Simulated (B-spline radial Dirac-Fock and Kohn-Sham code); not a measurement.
L1 emission of Fm⁵⁺

System: the Fm⁵⁺ ion, [Rn] 5f9.

The run's input, task.json:

```json
{"items": [{
  "Z": 100,
  "q": 5,
  "cfg": [[1, 0, 2], [2, 0, 2], [2, 1, 6], [3, 0, 2], [3, 1, 6], [3, 2, 10], [4, 0, 2], [4, 1, 6], [4, 2, 10], [4, 3, 14], [5, 0, 2], [5, 1, 6], [5, 2, 10], [5, 3, 9], [6, 0, 2], [6, 1, 6]],
  "A": 257,
  "rrms": 5.8852,
  "do": ["binding", "quiet", "decay"],
  "holes": ["K", "L1", "L2", "L3", "M1", "M2", "M3", "M4", "M5", "N1", "N2", "N3", "N4", "N5", "N6", "N7"]
}]}
```

Launch: `python xray_run.py task.json out`

These are calculated numbers from a B-spline atomic structure program; the model is independent-particle rates on relativistic LDA orbitals of the hole state (multipoles up to L = 3, Coulomb Auger matrix elements, transition energies from Dirac-Fock).

| line | multipole | energy (eV) | width (meV) | share (%) |
| --- | --- | --- | --- | --- |
| L1-L3 | E1 | 6718.0 | 334 | 8.79 |
| Lβ4 | E1 | 20798.3 | 1380 | 36.2 |
| Lβ3 | E1 | 22168.3 | 938 | 24.7 |
| L1-M4 | E2 | 22829.0 | 76.0 | 2.00 |
| L1-M5 | E2 | 23089.3 | 112 | 2.96 |
| Lγ2 | E1 | 25824.5 | 380 | 10.0 |
| Lγ3 | E1 | 26199.6 | 313 | 8.24 |
| L1-N4 | E2 | 26512.4 | 13.7 | 0.360 |
| L1-N5 | E2 | 26579.0 | 22.1 | 0.583 |
| L1-N7 | E3 | 27010.6 | 0.414 | 0.0109 |
| L1-O2 | E1 | 27211.8 | 102 | 2.67 |
| Lγ4 | E1 | 27307.7 | 85.8 | 2.26 |
| L1-O4 | E2 | 27433.4 | 2.83 | 0.0746 |
| L1-O5 | E2 | 27448.0 | 4.65 | 0.122 |
| L1-P2 | E1 | 27559.0 | 20.3 | 0.533 |
| L1-P3 | E1 | 27577.9 | 16.4 | 0.433 |

The listed lines hold 100.0 % of the radiative rate. The radiative width is 3.80 eV in the length form and 3.83 eV in the velocity form; the two differ because the transition energies are not eigenvalue differences of the potential that gave the orbitals.
